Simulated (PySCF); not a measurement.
Question: What does the PBE0-D3(BJ)/def2-SVP structure of TiCpF3, `[F][Ti+]1234([F])([F])<-[cH]5[cH]->1[cH]->2[cH-]->3[cH]->45` look like in three dimensions? (Singlet state.)

Answer: 
```xyz
14
C5H5F3Ti angstrom
Ti    -0.0299    0.0994   -1.2770
C     -1.1885   -0.0628    0.7734
C     -0.3562    1.0793    0.8556
C      0.9876    0.6456    0.7915
C      0.9868   -0.7688    0.6837
C     -0.3558   -1.2056    0.6761
H     -2.2778   -0.0611    0.7450
H     -0.6969    2.1130    0.8879
H      1.8705    1.2833    0.7760
H      1.8684   -1.3977    0.5654
H     -0.6959   -2.2320    0.5458
F      1.5441   -0.0171   -2.0298
F     -0.6877    1.6064   -1.8750
F     -0.9882   -1.1260   -2.0755
```

Any rigid rotation of these coordinates is as good. Atoms count from 1 in this order. All 3 F–Ti bonds measure 1.749 to 1.750 Å. Ti1 (titanium bonded to 5 C and 3 F) has angles from 34.6° to 144.2°.

Bonds between heavy atoms (Å): Ti1–C2 2.361, Ti1–C3 2.370, Ti1–C4 2.369, Ti1–C5 2.373, Ti1–C6 2.371, Ti1–F12 1.749, Ti1–F13 1.750, Ti1–F14 1.749, C2–C3 1.416, C2–C6 1.417, C3–C4 1.414, C4–C5 1.419, C5–C6 1.412.

Computed with PBE0-D3(BJ)/def2-SVP geometry optimisation, gas phase in PySCF 2.14.0.

No frequency check. Torsions: Ti1–C2–C3–Ti1 0°, Ti1–C2–C6–Ti1 0°, Ti1–C3–C4–Ti1 0°, Ti1–C4–C5–Ti1 0°, Ti1–C5–C6–Ti1 0°.

The PBE0-D3(BJ)/def2-SVP geometry optimisation behind this (14 atoms in its input) took 3.9 min (wall time) on one thread of Arm Neoverse V1, with a peak memory of 0.71 GiB. The host was shared, so the time is rough.
